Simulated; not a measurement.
The numbers below are computed, except where a source is named.
Polarisabilities and homonuclear dispersion coefficients (atomic units). Level of theory: scalar-relativistic Kohn-Sham, LDA (Slater exchange, Perdew-Wang correlation), spin-unpolarised, spherical densities, finite nucleus; Fermi nuclear charge, rms radius of each element as measured or else 0.836 A^(1/3) + 0.57 fm (a radial shooting solver on a logarithmic mesh with Libxc functionals). Response by self-consistent Sternheimer equations with the Hartree and adiabatic LDA kernel, the relativistic mass of each level held fixed and spin-orbit coupling left out. For heavy and open-shell atoms this level of theory can miss by tens of per cent. "Uncoupled" leaves out the induced potential. Quadrupole and octupole values are given only where no p, d or f shell is open.

| species | configuration | alpha1 (bohr^3) | alpha1, uncoupled | alpha2 (bohr^5) | alpha3 (bohr^7) | C6 | C8 |
|---|---|---|---|---|---|---|---|
| Tc+ | [Kr] 4d5 5s1 | 34.29 | 57.65 | - | - | 256.3 | - |
| Hs+ | [Rn] 5f14 6d5 7s2 | 28.16 | 56.21 | - | - | 304.1 | - |
| In3+ | [Kr] 4d10 | 3.540 | 5.327 | 10.01 | 36.90 | 15.69 | 188.2 |
| In+ | [Kr] 4d10 5s2 | 22.77 | 43.79 | 119.2 | 1192 | 155.4 | 4657 |
| B2+ | [He] 2s1 | 6.279 | 8.316 | 8.146 | 36.03 | 8.001 | 81.28 |
| Tb+ | [Xe] 4f9 6s1 | 65.33 | 108.0 | - | - | 541.7 | - |

Time and hardware: 6 timed runs behind this took 0.1 to 6.5 s of wall time each (median 0.92 s), on one thread (processor not recorded).
